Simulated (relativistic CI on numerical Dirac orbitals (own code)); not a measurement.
Sensitivity of the levels of At XIV to α and to the nuclear radius

These numbers are calculated, not measured: Dirac-Coulomb-Breit CI, separate exchange-only KLI orbitals for each configuration, derivatives by finite differences, unscaled Slater integrals, QED left out (own radial code, finite nucleus).

CI space (outside the closed core [Kr] 4d10 4f14): 5s2 5p6 5d4, 5s2 5p6 5d3 5f, 5s2 5p5 5d5, 5s2 5p6 5d3 6s, 5s2 5p6 5d2 6s2, 5s 5p6 5d5, 5s2 5p6 5d3 6d, 5s2 5p6 5d2 6p2. Levels of other configurations are missing.

With x = (α/α₀)² − 1 an excitation energy changes as ω = ω₀ + qx; K = 2q/ω₀ is the relative enhancement. Terms are leading LS components, so labels can repeat. The field-shift factor is F = δν/δ⟨r²⟩ for the transition from the lowest level.

Lowest level 5s2 5p6 5d4 3P_0.

```
           Level  ω₀ (cm⁻¹)  q (cm⁻¹)  F (GHz/fm²)
5s2 5p6 5d4 5D_1    26828.5     38400         3.15
5s2 5p6 5d4 5D_2    41951.0     50330         4.06
5s2 5p6 5d4 3F_4    47167.7     39480          3.5
5s2 5p6 5d4 5D_3    49101.1     49650         4.03
5s2 5p6 5d4 5D_0    69372.0     72670         5.96
5s2 5p6 5d4 5D_4    73657.7     75870         6.69
5s2 5p6 5d4 3F_2    77319.1     63370          6.5
5s2 5p6 5d4 3G_3    77772.1     69990         6.08
5s2 5p6 5d4 3H_5    84866.2     74300         6.96
5s2 5p6 5d4 3P_1    86992.2     76970         7.48
5s2 5p6 5d4 3H_6    90324.9     75230         7.35
5s2 5p6 5d4 3G_4    95832.7     76680         6.48
5s2 5p6 5d4 3D_2    97111.2     76390         7.05
5s2 5p6 5d4 3F_3    97210.4     72270          6.1
5s2 5p6 5d4 3F_4   111885.1    102900         9.19
5s2 5p6 5d4 3F_2   114820.1     79870         9.12
5s2 5p6 5d4 3F_3   120068.5    109900         9.77
5s2 5p6 5d4 3D_1   127329.1    109800          9.2
5s2 5p6 5d4 3G_5   127898.3    114200         10.3
5s2 5p6 5d4 3F_4   129341.5     86770         8.27
5s2 5p6 5d4 1I_6   130953.9    112800         10.8
5s2 5p6 5d4 3P_2   134422.9     90590          9.3
5s2 5p6 5d4 1S_0   139098.8    107200         9.35
```

At this charge energies of transitions that change n are usually good to better than 1 %, and those within a shell (Δn = 0) to a few per cent. Terms inside the open d or f shell come out 10 to 20 % too wide with unscaled integrals. Levels and lines within the n = 5 or 6 shells can be off by up to 10 % or somewhat more, and those that change n by about 2 %, since core polarisation is missing.

(1) Which transition from the lowest level has the largest |K|?

Answers

(1) 5s2 5p6 5d4 5D_1 at 26828.5 cm⁻¹, K = 2.86.
